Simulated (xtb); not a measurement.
C3H5N2, SMILES [nH+]1ccc[nH]1, charge +1. All values are semi-empirical tight-binding results from xtb (GFN2-xTB unless named), good for trends rather than for accurate numbers. The structure is a stationary point at GFN2-xTB. The isomer is the one that the SMILES or the coordinates give; other isomers of the formula were not compared.

```json
{
  "point_group_as_xtb_finds_it": "C2v",
  "orbital_gap": "4.67 eV",
  "zero_point_energy": "50.6 kcal/mol",
  "G − E(el) at 298.15 K (modified RRHO)": "34.4 kcal/mol",
  "static polarisability (D4 model)": "48.1 bohr³",
  "solvation energy, GFN2-xTB/ALPB(water)": "-62.6 kcal/mol",
  "solvation energy, GFN2-xTB/ALPB(chcl3)": "-52.1 kcal/mol"
}
```

Computed IR lines (harmonic; lines under 4 % of the strongest left out, lines within 3 cm⁻¹ merged):
ν (cm⁻¹): 588 (w), 643 (vs), 822 (m), 1034 (m), 1050 (w), 1096 (w), 1140 (w), 1189 (m), 1204 (w), 1349 (m), 1457 (w), 3164 (m), 3199 (w), 3378 (m), 3388 (vs) (against the strongest line: vs over 80 %, s over 45 %, m over 15 %, w over 4 %, vw less)
